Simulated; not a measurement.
Reaction (redistribution): `C[CH2][GaH][SeH]` + `O[SiH](O)CCl` → `Cl[CH2][GaH][SeH]` + `CC[SiH](O)O`

Calculated with an electronic-structure code (gas phase, PBE0-D4/def2-TZVP geometries, no zero-point term in ΔE). CCSD(T)/CBS is the MP2 limit (def2-TZVPP, def2-QZVPP) plus CCSD(T) − MP2 in def2-TZVPP, frozen cores. DFT in def2-TZVPP. For Ga, Se outer-core shells are correlated without core-valence functions, which leaves a few kJ/mol of doubt a bond. Scalar relativity is left out up to krypton. Each species was taken in one conformer, which may not be the lowest.

`C[CH2][GaH][SeH]`:

Z-matrix (Å, degrees):
```
C
C 1 1.521
H 1 1.093 2 111.7
H 1 1.094 2 111.6 3 -120.0
H 1 1.093 2 111.7 3 120.0
Ga 2 1.971 1 116.2 3 -60.0
H 2 1.096 1 111.0 3 61.7
H 2 1.096 1 111.0 3 178.3
Se 6 2.332 2 119.8 1 -0.2
H 6 1.566 2 126.4 1 179.8
H 9 1.469 6 93.6 2 -0.1
```

`O[SiH](O)CCl`:

Z-matrix (Å, degrees):
```
Si
O 1 1.634
C 1 1.880 2 111.5
O 1 1.639 2 107.8 3 119.2
H 1 1.479 2 106.9 3 -118.6
H 2 0.958 1 117.6 3 -87.1
Cl 3 1.794 1 107.4 2 174.5
H 3 1.090 1 113.0 2 -67.3
H 3 1.091 1 112.9 2 56.5
H 4 0.960 1 116.4 2 -163.5
```

`Cl[CH2][GaH][SeH]`:

Z-matrix (Å, degrees):
```
C
Ga 1 1.977
Cl 1 1.799 2 101.7
H 1 1.088 2 114.8 3 -115.7
H 1 1.088 2 115.0 3 115.6
Se 2 2.323 1 118.6 3 99.5
H 2 1.558 1 123.8 3 -76.3
H 6 1.469 2 93.3 1 3.6
```

`CC[SiH](O)O`:

Z-matrix (Å, degrees):
```
C
C 1 1.527
H 1 1.093 2 111.6
H 1 1.092 2 111.1 3 120.4
H 1 1.094 2 111.4 3 -120.0
Si 2 1.859 1 113.7 3 179.2
H 2 1.096 1 110.7 3 57.7
H 2 1.097 1 110.2 3 -59.2
O 6 1.648 2 105.3 1 59.4
O 6 1.646 2 112.8 1 -177.9
H 6 1.485 2 112.8 1 -61.2
H 9 0.958 6 117.5 2 -173.1
H 10 0.958 6 117.5 2 -55.6
```

```tsv
species	r2SCAN energy (Eh)
`C[CH2][GaH][SeH]`	-4406.82525
`O[SiH](O)CCl`	-941.32272
`Cl[CH2][GaH][SeH]`	-4827.10552
`CC[SiH](O)O`	-521.04198
```

Task: Work out ΔE.

Result: ΔE = (-4827.10552) + (-521.04198) − (-4406.82525) − (-941.32272) = 0.00047 Eh = +0.01 eV. CCSD(T)/CBS gives +0.03 eV.

Largest T1 diagnostic among the species: 0.011.

Wall-clock times of runs on species here (8 to 13 atoms): PBE0-D4/def2-TZVPP single point (4 runs), 2.5 to 4.1 s each; MP2/def2-QZVPP single point (4 runs), 15 to 43 s each; PBE0-D4/def2-TZVP relaxation (4 runs), 25 to 37 s each; CCSD(T)/def2-TZVPP single point (4 runs), 51 s to 5 min each; PBE0-D4/def2-TZVP vibrational analysis, 3.3 min. They ran on 4 threads of various AMD EPYC, Arm Neoverse and Intel Xeon processors (where recorded). Some hosts were shared, so the times are rough. The program was a development build.
